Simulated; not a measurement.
Values are calculated unless marked as measured or tabulated.
Pm6+, configuration [Kr] 4d10 4f3 5s2 5p3 5f1 (not the ground configuration).

Code: a radial shooting solver on a logarithmic mesh with Libxc functionals. Model: scalar-relativistic Kohn-Sham, PBE, spin-polarised, spherical densities, point nucleus; open shells are filled with parallel spins first (spin-orbit coupling, left out, can overturn this in heavy ions).

Energy parts (eV):
total: -272386.69
kinetic: 290575.26
electron-nucleus: -657398.56
Hartree: 100575.90
exchange-correlation: -6139.29

Orbitals (lengths in bohr, moments of r in powers of bohr; r(max) is where P^2 peaks):
| orbital | occ. | eigenvalue (eV) | r(max) |
|---|---|---|---|
| 1s up | 1 | -45117.09 | 0.01479 |
| 1s down | 1 | -45116.83 | 0.01479 |
| 2s up | 1 | -7413.025 | 0.08379 |
| 2s down | 1 | -7412.876 | 0.08379 |
| 2p up | 3 | -6629.565 | 0.06762 |
| 2p down | 3 | -6629.331 | 0.06762 |
| 3s up | 1 | -1690.334 | 0.2386 |
| 3s down | 1 | -1688.937 | 0.2386 |
| 3p up | 3 | -1444.364 | 0.2338 |
| 3p down | 3 | -1442.942 | 0.2338 |
| 3d up | 5 | -1107.195 | 0.1919 |
| 3d down | 5 | -1106.052 | 0.1918 |
| 4s up | 1 | -410.2860 | 0.5510 |
| 4s down | 1 | -406.8858 | 0.5511 |
| 4p up | 3 | -329.1386 | 0.5746 |
| 4p down | 3 | -325.7282 | 0.5746 |
| 4d up | 5 | -214.3824 | 0.5992 |
| 4d down | 5 | -210.8457 | 0.5991 |
| 5s up | 1 | -121.3400 | 1.232 |
| 5s down | 1 | -115.8756 | 1.228 |
| 5p up | 3 | -98.2712 | 1.353 |
| 5p down | 0 | -92.8896 | 1.352 |
| 4f up | 3 | -90.1560 | 0.6104 |
| 4f down | 0 | -86.0851 | 0.6088 |
| 5f up | 1 | -38.1958 | 2.340 |

The highest occupied level is 5f up at -38.196 eV. The configuration is held as typed, so some empty levels lie below it. Spin moment in Bohr magnetons: 7.

The run behind this took 0.29 s on one thread (processor not recorded).
